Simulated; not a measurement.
Rn0.75+, 85.25 electrons, occupied as [Xe] 4f14 5d10 6p6 6s(up 0.75, down 0.5) (fractional occupations, a model configuration).

All-electron calculation, scalar-relativistic Kohn-Sham, r2SCAN, spin-polarised, spherical densities, finite nucleus; meta-GGA in the generalised Kohn-Sham scheme; Fermi nuclear charge, rms radius 5.6915 fm. Program: a radial shooting solver on a logarithmic mesh with Libxc functionals.

Energy parts (hartree):
| part | energy |
|---|---|
| total | -23549.4917 |
| kinetic | 26986.4809 |
| electron-nucleus | -59042.1834 |
| Hartree | 8926.0059 |
| exchange-correlation | -419.7951 |

Orbitals (lengths in bohr, moments of r in powers of bohr; r(max) is where P^2 peaks):
orbital  occ.  eigenvalue (hartree)    r(max)
1s up       1             -3626.326  0.009126
1s down     1             -3626.325  0.009126
2s up       1             -661.8218   0.05340
2s down     1             -661.8217   0.05340
2p up       3             -561.3189   0.04490
2p down     3             -561.3187   0.04490
3s up       1             -163.0275    0.1506
3s down     1             -163.0273    0.1506
3p up       3             -134.4947    0.1518
3p down     3             -134.4944    0.1518
3d up       5             -107.0531    0.1240
3d down     5             -107.0528    0.1240
4s up       1             -39.38589    0.3374
4s down     1             -39.38520    0.3374
4p up       3             -30.00638    0.3574
4p down     3             -30.00563    0.3574
4d up       5             -19.63554    0.3621
4d down     5             -19.63468    0.3621
4f up       7              -8.35305    0.3216
4f down     7              -8.35218    0.3216
5s up       1              -7.84176    0.7209
5s down     1              -7.84044    0.7209
5p up       3              -5.10731    0.8007
5p down     3              -5.10601    0.8007
5d up       5              -2.04133    0.9332
5d down     5              -2.03775    0.9328
6s up    0.75              -1.10216     1.645
6s down   0.5              -1.08882     1.647
6p up       3              -0.54289     2.018
6p down     3              -0.53530     2.026

The highest occupied level is 6p down at -14.566 eV. Summed over all electrons, <r^2> = 68.25 bohr^2, which gives a Langevin (diamagnetic) susceptibility term of -54.1 x 10^-6 cm^3/mol. The spin density at the nucleus is 146.2 e/bohr^3 (1s 0.6, 2s 0.3, 3s 0.2, 4s 0.1, 5s 0.9, 6s 144.1).

The calculation behind this took 0.25 s of wall time on one thread (processor not recorded).
